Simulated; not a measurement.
Minus the highest occupied eigenvalue as an estimate of the ionisation energy, As20+ to As32+. The LB94 potential has the -1/r tail that LDA and GGA lack but no energy functional. Calculated with a radial shooting solver on a logarithmic mesh with Libxc functionals: scalar-relativistic Kohn-Sham, LB94 model potential, spin-polarised, spherical densities, finite nucleus; open shells are filled with parallel spins first; Fermi nuclear charge, rms radius 4.0968 fm.

species  configuration     HOMO  -e(HOMO) (eV)  <r> (bohr)  IE, NIST (eV)       kind
As20+     [Ne] 3s2 3p1    3p up         814.00       0.491            814  semi-emp.
As21+         [Ne] 3s2       3s         914.17       0.497            912  semi-emp.
As22+         [Ne] 3s1    3s up         962.52       0.492         956.79  semi-emp.
As23+             [Ne]       2p         2348.3       0.173           2357  semi-emp.
As24+     [He] 2s2 2p5  2p down         2476.6       0.171           2486  semi-emp.
As25+     [He] 2s2 2p4  2p down         2605.6       0.168           2626  semi-emp.
As26+     [He] 2s2 2p3    2p up         2769.8       0.166           2766  semi-emp.
As27+     [He] 2s2 2p2    2p up         2907.1       0.163           2938  semi-emp.
As28+     [He] 2s2 2p1    2p up         3044.8       0.161           3088  semi-emp.
As29+         [He] 2s2       2s         3277.6       0.187           3287  semi-emp.
As30+         [He] 2s1    2s up         3408.0       0.185         3411.6     theory
As31+             [He]       1s        14395.0      0.0451        14447.7     theory
As32+              1s1    1s up        14960.4      0.0446        15028.9     theory

Reference values: NIST Atomic Spectra Database (exp. = measured, semi-emp. = semi-empirical, theory = theoretical value adopted there). Open shells are spherical and high-spin; term and fine-structure splittings are not resolved.

Run times: 13 timed runs behind this took 0.02 to 0.11 s of wall time each (median 0.07 s), on one thread (processor not recorded).
